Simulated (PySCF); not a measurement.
Electron correlation in Pu⁷⁶⁺ (plutonium, charge +76)

[Ar], closed-shell 1S. Computed with PySCF 2.14 in an even-tempered Gaussian basis (16 s from 27 bohr⁻², ratio 2.5; 13 p from 35 bohr⁻², ratio 2.5; 4 d from 140 bohr⁻², ratio 2.7; 4 f from 210 bohr⁻², ratio 2.7), with scalar relativity by spin-free X2C-1e. Frozen: 1s2; 16 electrons correlated; the 18 highest virtual orbitals of each spin left out.

MP2 pair energies summed by pair of shells (mhartree):

```
 pair   energy  share (%)
3p-3p  -211.19       28.4
2p-2p  -201.35       27.1
2p-3p  -139.99       18.9
2s-2p   -63.37        8.5
3s-3p   -41.50        5.6
2p-3s   -27.38        3.7
2s-3p   -25.06        3.4
2s-2s   -13.32        1.8
3s-3s   -10.94        1.5
2s-3s    -8.42        1.1
```

Total MP2 correlation energy: -742.53 mhartree.

At this charge the one-electron X2C treatment keeps the bare 1/r₁₂, with no two-electron picture change or Breit term. The effect here is smaller than on the frozen 1s shell; and a scalar Hamiltonian misses the large spin-orbit splitting of the p shells.
